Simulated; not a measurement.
`[SiH3]CO[SiH3]` + CH₃OH → `OCCO[SiH3]` + SiH₄  (formal exchange of groups at a C–Si bond)

Program: an electronic-structure code. Geometries: PBE0-D4/def2-TZVP. ΔE: electronic, gas phase. CBS: MP2 limit from def2 TZ/QZ plus the TZ coupled-cluster correction, frozen cores. This one scheme is used for every species. Each species was taken in one conformer, which may not be the lowest.

| level | ΔE (kJ/mol) |
| --- | --- |
| SCS-MP2/def2-TZVPP | -11.2 |
| HF/CBS(def2) | -12.2 |

Question: What does CCSD(T)/CBS give? (Best estimate.)

Answer: The calculation gave: -9.3 kJ/mol. The listed levels differ from it by -1.9, -2.9 kJ/mol.

Largest T1 diagnostic among the species: 0.011.

CCSD(T)/CBS has its own doubt, a few kJ/mol and more with outer-core shells, so smaller differences from it don't rank the levels.

Wall-clock times of runs on species here: CCSD(T)/def2-TZVPP single point (4 runs), 1 s to 4.6 min each. They ran on 2 to 4 threads of Arm Neoverse V1 or Arm Neoverse V2 (where recorded). Some shared hosts; development build.
